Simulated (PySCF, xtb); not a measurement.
C₂H₅BBrN, SMILES C=CB(N)Br.

The structure is a stationary point at PBE0-D3(BJ)/def2-SVP. The structure was generated by enumeration, and PubChem lists no compound with its InChIKey, so it may never have been made. The values are those of a single conformer.

These are IEF-PCM-M06-2X/def2-SVP run with PySCF values and carry that method's errors.

The values are the electrostatic part of the solvation free energy, E(continuum) − E(gas) at the gas-phase geometry, in a cavity of scaled van der Waals radii (PySCF's table); cavitation and dispersion terms are not included. In vacuum the orbital gap is 8.95 eV. The dipole moment in vacuum is 2.99 D.

```csv
solvent,ε,ΔG(elec) (kcal/mol),dipole (D),gap (eV)
water,78.36,-5.2,3.95,9.00
chloroform,4.71,-3.7,3.66,9.01
ethylethanoate,5.99,-4.0,3.72,9.01
```

For comparison, GFN2-xTB/ALPB(water) (xtb, at the GFN2-xTB geometry, all terms of that model) gives -4.7 kcal/mol.
